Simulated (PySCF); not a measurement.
Someone meant to run BHANDHLYP/6-31G run with PySCF on C₃H₆BBr, singlet, geometry from GFN2-xTB.

The PySCF input:
```python
from pyscf import gto, scf, dft

mol = gto.M(
    atom='''
B     0.238619    0.400372   -0.382624
Br   -0.377642   -0.528531    1.143773
C     0.729391    1.884952   -0.195984
H     1.281905    2.282787   -1.043433
H     1.351579    2.000331    0.692051
H    -0.130676    2.540418   -0.039343
C     0.190722   -0.352309   -1.735652
C     0.484373    0.176025   -2.923867
H    -0.120807   -1.393350   -1.726884
H     0.420016   -0.388678   -3.840617
H     0.795444    1.203209   -3.027702
''',
    basis='6-31g',
    charge=0,
    spin=0,
    verbose=4,
)

mf = dft.RKS(mol)
mf.xc = '0.5*HF + B88, LYP'
mf.kernel()
```

The log (banner, timings and long lists left out):

```
PySCF version 2.14.0

[INPUT] verbose = 4
[INPUT] num. atoms = 11
[INPUT] num. electrons = 64
[INPUT] charge = 0
[INPUT] spin (= nelec alpha-beta = 2S) = 0
[INPUT] symmetry False subgroup None
[INPUT] Mole.unit = angstrom
[INPUT] Symbol           X                Y                Z      unit          X                Y                Z       unit  Magmom
[INPUT]  1 B      0.238619000000   0.400372000000  -0.382624000000 AA    0.450924558118   0.756593427944  -0.723054568686 Bohr   0.0
[INPUT]  2 Br    -0.377642000000  -0.528531000000   1.143773000000 AA   -0.713639953133  -0.998778838342   2.161417718672 Bohr   0.0
[INPUT]  3 C      0.729391000000   1.884952000000  -0.195984000000 AA    1.378349227723   3.562043037951  -0.370356084797 Bohr   0.0
[INPUT]  4 H      1.281905000000   2.282787000000  -1.043433000000 AA    2.422449367711   4.313842230718  -1.971802599333 Bohr   0.0
[INPUT]  5 H      1.351579000000   2.000331000000   0.692051000000 AA    2.554114145714   3.780077748477   1.307786854231 Bohr   0.0
[INPUT]  6 H     -0.130676000000   2.540418000000  -0.039343000000 AA   -0.246941851054   4.800694261915  -0.074347494919 Bohr   0.0
[INPUT]  7 C      0.190722000000  -0.352309000000  -1.735652000000 AA    0.360412345929  -0.665767521219  -3.279906927554 Bohr   0.0
[INPUT]  8 C      0.484373000000   0.176025000000  -2.923867000000 AA    0.915332312134   0.332639041077  -5.525307854654 Bohr   0.0
[INPUT]  9 H     -0.120807000000  -1.393350000000  -1.726884000000 AA   -0.228292143930  -2.633049895663  -3.263337808893 Bohr   0.0
[INPUT] 10 H      0.420016000000  -0.388678000000  -3.840617000000 AA    0.793715207935  -0.734494970644  -7.257714279349 Bohr   0.0
[INPUT] 11 H      0.795444000000   1.203209000000  -3.027702000000 AA    1.503171307429   2.273735480612  -5.721527566798 Bohr   0.0

nuclear repulsion = 273.82478691518
number of shells = 43
number of NR pGTOs = 202
number of NR cGTOs = 75
basis = 6-31g
ecp = {}

******** <class 'pyscf.dft.rks.RKS'> ********
method = RKS
initial guess = minao
damping factor = 0
level_shift factor = 0
DIIS = <class 'pyscf.scf.diis.CDIIS'>
diis_start_cycle = 1
diis_space = 8
diis_damp = 0
SCF conv_tol = 1e-09
SCF conv_tol_grad = None
SCF max_cycles = 50
direct_scf = True
direct_scf_tol = 1e-13
XC library pyscf.dft.libxc version 7.1.2
    S. Lehtola, C. Steigemann, M. J. T. Oliveira, and M. A. L. Marques,  SoftwareX 7, 1–5 (2018)
XC functionals = 0.5*HF + B88, LYP
    A. D. Becke,  Phys. Rev. A 38, 3098 (1988)
    C. Lee, W. Yang, and R. G. Parr,  Phys. Rev. B 37, 785 (1988)
    B. Miehlich, A. Savin, H. Stoll, and H. Preuss,  Chem. Phys. Lett. 157, 200 (1989)
radial grids:
    Treutler-Ahlrichs [JCP 102, 346 (1995); DOI:10.1063/1.469408] (M4) radial grids

becke partition: Becke, JCP 88, 2547 (1988); DOI:10.1063/1.454033
pruning grids: <function nwchem_prune>
grids dens level: 3
symmetrized grids: False
atomic radii adjust function: <function treutler_atomic_radii_adjust>
small_rho_cutoff = 0
Set gradient conv threshold to 3.16228e-05
Initial guess from minao.
tot grids = 135672
init E= -2771.41528762598
  HOMO = -0.566628728626995  LUMO = -0.319375539285402  gap/eV = 6.72810
cycle= 1 E= -2772.29349384791  delta_E= -0.878  |g|= 1.19  |ddm|= 3.55
  HOMO = -0.412998674816228  LUMO = -0.128997524604805  gap/eV = 7.72806
cycle= 2 E= -2772.40753007412  delta_E= -0.114  |g|= 0.645  |ddm|= 1.47
  HOMO = -0.478220159745154  LUMO = -0.148399464551136  gap/eV = 8.97488
cycle= 3 E= -2772.45305211835  delta_E= -0.0455  |g|= 0.0253  |ddm|= 0.522
  HOMO = -0.480615311729677  LUMO = -0.15339688269257  gap/eV = 8.90407
cycle= 4 E= -2772.45329412183  delta_E= -0.000242  |g|= 0.0102  |ddm|= 0.0691
  HOMO = -0.479422161149466  LUMO = -0.150324748902126  gap/eV = 8.95520
cycle= 5 E= -2772.45333698188  delta_E= -4.29e-05  |g|= 0.00147  |ddm|= 0.0262
  HOMO = -0.479501744117547  LUMO = -0.150426740607917  gap/eV = 8.95459
cycle= 6 E= -2772.45333795751  delta_E= -9.76e-07  |g|= 0.000683  |ddm|= 0.0041
  HOMO = -0.479454385286329  LUMO = -0.150341701011598  gap/eV = 8.95561
cycle= 7 E= -2772.45333813791  delta_E= -1.8e-07  |g|= 0.000193  |ddm|= 0.00115
  HOMO = -0.479466485321352  LUMO = -0.150344370020056  gap/eV = 8.95587
cycle= 8 E= -2772.45333815256  delta_E= -1.46e-08  |g|= 9.75e-05  |ddm|= 0.000393
  HOMO = -0.479471873104246  LUMO = -0.15034460485079  gap/eV = 8.95601
cycle= 9 E= -2772.45333815603  delta_E= -3.47e-09  |g|= 1.59e-05  |ddm|= 0.000132
  HOMO = -0.479470990874978  LUMO = -0.150342459571731  gap/eV = 8.95604
cycle= 10 E= -2772.45333815614  delta_E= -1.19e-10  |g|= 2.82e-06  |ddm|= 3.82e-05
  HOMO = -0.479470674076039  LUMO = -0.150342341770017  gap/eV = 8.95604
Extra cycle  E= -2772.45333815615  delta_E= -6.37e-12  |g|= 1.7e-06  |ddm|= 6.94e-06
converged SCF energy = -2772.45333815615
```

**Question.** Diagnose this run.

**Answer.** The exchange weights add up to more than one. The run ends without an error, but with the wrong result: -2772.45334 Eh against -2716.45273 Eh for the correct input (-56.00 Eh). Signs: functional in use 0.5*HF + B88, LYP in place of bhandhlyp. Mend: '0.5*HF + 0.5*B88, LYP'.
```diff
 mf = dft.RKS(mol)
-mf.xc = '0.5*HF + B88, LYP'
+mf.xc = 'bhandhlyp'
 mf.kernel()
```
